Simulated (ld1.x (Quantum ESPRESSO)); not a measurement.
## Logarithmic derivatives: Np (Z = 93), TM

ld1.x (Quantum ESPRESSO) 7.5 input, shortened:

```
&input
   title='Np', zed=93., rel=1, dft='PBE', iswitch=3,
   config='[Rn] 5f4 6d1 7s1 7p0'
 /
 &inputp
   pseudotype=2, tm=.true., lloc=0,
   nlcc=.true., rcore=1.40
 /
4
6P  2  1   6.00   0.00  2.50  2.50  0.0
6D  3  2   1.00   0.00  3.60  3.60  0.0
5F  4  3   4.00   0.00  1.80  1.80  0.0
6S  1  0   2.00   0.00  1.35  1.35  0.0
 &test
   configts(1)='5f4 6s2 6p6 6d1 7s1 7p0'
 /
```

Occupied shells without a wave of their own: 7s. They enter only through the test configuration that unscreens the potential, and ld1.x also counts them in the model core charge.

The phase is arctan(r·u′/u) with u = r·R(r), unwrapped; energies in Ry, scanned from -6 to 5 Ry. A pole is an energy at which the radial function vanishes at the test radius. The pseudo phase is shifted by a multiple of π to meet the all-electron one at the reference energy, and phase errors are pseudo minus all-electron; the curves can meet again beyond the range given. Levels narrower than the energy grid can be missing from the lists of poles. n/a: not evaluated, since a narrow level or a reset projector energy made the automatic matching unsafe.

Problem. For each channel, where are the poles, and over which energies does the pseudopotential scatter like the atom?

Solution.

```tsv
channel	radius (bohr)	reference energy (Ry)	poles, all-electron	poles, pseudo	unbroken range about the reference energy with phases within 0.05 rad	phase error 1 Ry above the reference energy (rad)
s	3.90	-4.13	0.14, 4.41	0.10, 4.11	n/a	n/a
p	3.90	-2.22	-2.19, 1.18	-2.19, 1.08	below -0.4	-0.001
d	3.90	-0.58	-0.28, 2.88	-0.28, 2.70	below 0.8	-0.007
f	3.90	-0.77	-0.74, 1.71	-0.74, 1.74	below 2.9	+0.006
```

ld1.x takes every shell without a wave as core, so the model core holds the 7s electrons as well and exchange and correlation see them twice. This cancels in the reference configuration, but the file is broken for other ones, and its errors say nothing about a proper core correction.

Phases in the s channel:

```tsv
E (Ry)	all-electron	pseudo
-6.00	1.456	1.456
-5.48	1.450	1.450
-4.96	1.442	1.442
-4.44	1.431	1.431
-3.92	-1.717	-1.717
-3.40	-1.735	-1.735
-2.88	-1.757	-1.758
-2.36	-1.792	-1.792
-1.84	-1.855	-1.855
-1.32	-2.025	-2.028
-0.80	-3.335	-3.401
-0.28	-4.556	-4.570
0.24	-4.736	-4.746
0.76	-4.837	-4.852
1.28	-4.971	-5.011
1.80	-5.429	-5.750
2.32	-7.256	-7.436
2.84	-7.651	-7.697
3.36	-7.759	-7.785
3.88	-7.815	-7.836
4.40	-7.853	-7.876
4.92	-7.886	-7.916
```

The calculation behind this took 1.9 s of wall time on one thread (processor not recorded).
